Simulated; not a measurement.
Reactions of `CN[SiH](N)S`.

Isolated molecules relaxed with PBE0-D4/def2-TZVP; ΔE leaves out vibrations. CCSD(T)/CBS adds triple-zeta CCSD(T) − MP2 to the extrapolated MP2 energy (def2 sets, frozen cores). This one scheme is used for every species. Functionals use def2-TZVPP. B3LYP here is the variant with VWN-RPA as its local correlation; programs differ in this. For Ge outer-core shells are correlated without core-valence functions, which leaves a few kJ/mol of doubt a bond. Scalar relativity is left out up to krypton. Each species was taken in one conformer, which may not be the lowest.

```json
{"reaction": "`CN[SiH](N)S` + `[CH2]1[NH][GeH2]1` → `CN[SiH2]N` + `[SH][GeH]1[CH2][NH]1`", "B3LYP-D4 (kJ/mol)": "29", "PBE0-D4 (kJ/mol)": "31", "r2SCAN-D4 (kJ/mol)": "32"}
{"reaction": "`CN[SiH](N)S` → `NC(S)N[SiH3]`", "B3LYP-D4 (kJ/mol)": "222", "PBE0-D4 (kJ/mol)": "222", "r2SCAN-D4 (kJ/mol)": "227"}
{"reaction": "`CN[SiH](N)S` + `O[SiH](Cl)CF` → `CN[SiH](N)O` + `FC[SiH](S)Cl`", "B3LYP-D4 (kJ/mol)": "2", "PBE0-D4 (kJ/mol)": "1", "r2SCAN-D4 (kJ/mol)": "2"}
{"reaction": "`CN[SiH](N)S` + `C[SiH](F)[SiH2]N` → `CN[SiH](C)N` + `N[SiH2][SiH](F)S`", "B3LYP-D4 (kJ/mol)": "-1", "PBE0-D4 (kJ/mol)": "-1", "r2SCAN-D4 (kJ/mol)": "-1"}
{"reaction": "`CN[SiH](N)S` + `[F][AlH][F]` → `N[SiH2]S` + `C[NH][Al]([F])[F]`", "B3LYP-D4 (kJ/mol)": "-14", "PBE0-D4 (kJ/mol)": "-12", "r2SCAN-D4 (kJ/mol)": "-15"}
{"reaction": "`CN[SiH](N)S` + `C=NCO` → `N[SiH](O)S` + `C=NCNC`", "B3LYP-D4 (kJ/mol)": "-61", "PBE0-D4 (kJ/mol)": "-60", "r2SCAN-D4 (kJ/mol)": "-64"}
{"reaction": "`CN[SiH](N)S` + `N=C1O[SiH]1O` → `CO[SiH]1OC1=N` + `N[SiH](N)S`", "B3LYP-D4 (kJ/mol)": "10", "PBE0-D4 (kJ/mol)": "14", "r2SCAN-D4 (kJ/mol)": "11"}
{"reaction": "`CN[SiH](N)S` + `C[SiH](N)Cl` → `N[SiH](S)Cl` + `CN[SiH](C)N`", "B3LYP-D4 (kJ/mol)": "13", "PBE0-D4 (kJ/mol)": "14", "r2SCAN-D4 (kJ/mol)": "14"}
{"reaction": "`CN[SiH](N)S` + `C[O][Zn][CH3]` → `CN[SiH](C)S` + `C[O][Zn][NH2]`", "B3LYP-D4 (kJ/mol)": "48", "PBE0-D4 (kJ/mol)": "47", "r2SCAN-D4 (kJ/mol)": "47"}
{"reaction": "`CN[SiH](N)S` + `C[O][GeH]([F])[F]` → `CN[SiH](N)F` + `C[O][GeH]([F])[SH]`", "B3LYP-D4 (kJ/mol)": "-73", "PBE0-D4 (kJ/mol)": "-69", "r2SCAN-D4 (kJ/mol)": "-70"}
```

Give the CCSD(T)/CBS values in the same order. (Best estimate.)

The calculation gave: 31, 228, 2, 1, -13, -65, 13, 14, 45, -73 kJ/mol.

Largest T1 diagnostic: 0.016, for `C[O][Zn][NH2]`.

Wall-clock times of runs on species here (4 to 15 atoms): PBE0-D4/def2-TZVPP single point (28 runs), 0.9 to 9 s each on 2 to 4 threads; B3LYP-D4/def2-TZVPP single point (28 runs), 1.4 to 11 s each on 2 to 4 threads; PBE0-D4/def2-TZVP relaxation (28 runs), 9.5 s to 2.1 min each on 2 to 4 threads, plus one NVIDIA H100 GPU for 3 of the runs; CCSD(T)/def2-TZVPP single point (26 runs), 6 s to 14 min each on 2 to 4 threads, plus one NVIDIA H100 GPU for 3 of the runs. They ran on various AMD EPYC, Arm Neoverse and Intel Xeon processors (where recorded). Some hosts and some GPUs were shared, and the program was a development build.
